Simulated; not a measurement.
Q: The table gives one normalised radial function P(r) = r R(r) (large component) of Np+ in [Rn] 5f4 6d1 7s1 (r in bohr). All-electron calculation, Dirac Kohn-Sham, Slater X-alpha with alpha = 0.729, spin-unpolarised, spherical densities, point nucleus; open shells are shared between the two j in proportion to 2j + 1. Program: a radial shooting solver on a logarithmic mesh with Libxc functionals.

r	P
0.000631	0.0000
0.000862	0.0000
0.001187	0.0000
0.001635	0.0001
0.002233	0.0001
0.003076	0.0002
0.004235	0.0005
0.005786	0.0011
0.007968	0.0023
0.01097	0.0048
0.01499	0.0099
0.02065	0.0200
0.02843	0.0381
0.03884	0.0663
0.05349	0.1033
0.07366	0.1325
0.1006	0.1202
0.1386	0.0319
0.1908	-0.1111
0.2607	-0.1886
0.3591	-0.0779
0.4905	0.1646
0.6755	0.2941
0.9303	0.1079
1.271	-0.2678
1.75	-0.5765
2.41	-0.6465
3.293	-0.5152
4.535	-0.2985
6.245	-0.1171
8.531	-0.0285
11.75	-0.0034

Which n and l does it have? It may be an empty orbital.

A: n = 6, l = 2: the number of nodes gives n - l - 1 = 3, the rise at small r points to l (for j = l - 1/2 the large component starts as r^gamma with gamma = sqrt(l^2 - (Z/c)^2) = 1.88 and the r^(l+1) term takes over further out; the orbital of l - 1 with the same j starts with the same power, but with a larger coefficient, and does not steepen), and the extent must fit the shell. The curve is that of 6d3/2; the two j differ most near the nucleus, where j = l - 1/2 has the larger amplitude, and in heavy atoms j = l - 1/2 is also the more compact. 6d3/2: eigenvalue -7.922 eV, 3 radial nodes at r = 0.150, 0.400, 1.02 bohr, <r> = 2.83 bohr, 90 % of the charge inside 4.35 bohr.

Time and hardware: the run behind this took 0.31 s on one thread (processor not recorded).
